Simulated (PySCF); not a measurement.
Static polarisabilities and like-pair C6 coefficients by linear response at CAM-B3LYP/def2-SVPD (PySCF, frozen core in the response, non-relativistic, gas phase), PBE0-D3(BJ)/def2-SVP geometries, one conformer each; atomic units unless stated.

```tsv
label	species	α	C6
P	`CC#CCC#[O+]`	58.0	1315
Q	`O=[N+]([O-])c1ccc(F)cc1`	85.6	2860
R	`C=COC(=C)C[SiH3]`	96.5	3404
S	`[CH3][AlH2-][S@+](C)CF`	91.9	3136
T	`[SiH3]NCC1CC1`	82.3	2732
U	`CS(=O)(=O)c1cnsc1`	95.1	3683
```

Estimate the unlike-pair coefficients by the rule C6(AB) = 2·C6(AA)·C6(BB) / [C6(AA)·αB/αA + C6(BB)·αA/αB], and compare with the geometric mean, for PQ, PS, PT, PU, QU, RU, ST and TU.

| pair | combination rule | geometric mean | ratio |
| --- | --- | --- | --- |
| PQ | 1939 | 1939 | 1.000 |
| PS | 2030 | 2031 | 1.000 |
| PT | 1895 | 1895 | 1.000 |
| PU | 2200 | 2200 | 1.000 |
| QU | 3244 | 3245 | 1.000 |
| RU | 3536 | 3541 | 0.999 |
| ST | 2925 | 2927 | 0.999 |
| TU | 3172 | 3172 | 1.000 |

The rule is exact for one-pole polarisabilities and never exceeds the geometric mean; the two meet where both partners have the same effective excitation energy. These unlike-pair values are estimates, not computed integrals.

Cost: 6 timed runs behind this (TDDFT CAM-B3LYP/def2-SVPD; inputs of 11 to 17 atoms) needed 18 to 72 s of wall time each (median 54 s), on one thread of Arm Neoverse V1 or Intel Xeon Platinum 8375C (where recorded). Some hosts were shared with other jobs, which can slow a run.
